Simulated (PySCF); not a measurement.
Finite-field polarisability of Ar⁺ (argon, charge +1)

[Ne] 3s2 3p5, 2P determinant. Computed with PySCF 2.14 in dyall-av2z (13s9p2d, 50 functions), with the non-relativistic Hamiltonian (point nucleus). Frozen: [Ne]. Energy changes in a uniform field (μhartree):

```tsv
axis	F (au)	HF	MP2	CCSD	CCSD(T)
x	0.0056	-100.092	-99.498	-99.631	-99.773
x	0.0112	-400.384	-398.011	-398.543	-399.113
y	0.0055	-98.848	-99.085	-99.448	-99.648
y	0.011	-395.432	-396.383	-397.838	-398.639
```

By symmetry the remaining axis equals y.

(1) Derive α along x at CCSD(T) from the two fields.

(2) And the mean polarisability at each level?

A double-zeta set is small for polarisabilities.

Results:

(1) With ΔE = −αF²/2 − γF⁴/24, α = −(16 ΔE(F) − ΔE(2F))/(6F²) = 6.363 bohr³.

(2) The components xx, yy, zz at CCSD(T) are 6.363, 6.588, 6.588, the third axis being equal by symmetry to one of the two computed. Means: HF 6.485, MP2 6.482, CCSD 6.501, CCSD(T) 6.513 bohr³.
